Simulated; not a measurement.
Ir III, configuration [Xe] 4f14 5d7. Calculated with a radial shooting solver on a logarithmic mesh with Libxc functionals: Dirac Kohn-Sham, PBE, spin-unpolarised, spherical densities, point nucleus; open shells fill j = l - 1/2 first.

Radial electron density D(r) = 4 pi r^2 rho(r):

```
   r/bohr * D(r) (the largest magnitude, 141, reaches the edge; | marks zero)
 0.002754 |              *
 0.003673 |                    *
 0.004899 |                           *
 0.006534 |                                  *
 0.008715 |                                        *
  0.01162 |                                          *
   0.0155 |                                         *
  0.02068 |                                      *
  0.02758 |                                       *
  0.03678 |                                              *
  0.04906 |                                                      *
  0.06491 |                                                    *
  0.08658 |                                           *
   0.1155 |                                             *
    0.154 |                                                  *
   0.2054 |                                      *
    0.274 |                           *
   0.3654 |                               *
   0.4874 |                           *
     0.65 |             *
    0.867 |       *
    1.156 |     *
    1.542 |  *
    2.057 |*
    2.744 *
    3.659 *
    4.881 *
```

D(r) has 4 maxima, at r = 0.0118, 0.0536, 0.149, 0.393 bohr, and minima at 0.0231, 0.0961, 0.276 bohr, inside which lie 2.02, 11.06, 29.92 electrons.

The calculation behind this took 0.25 s on one thread (processor not recorded).
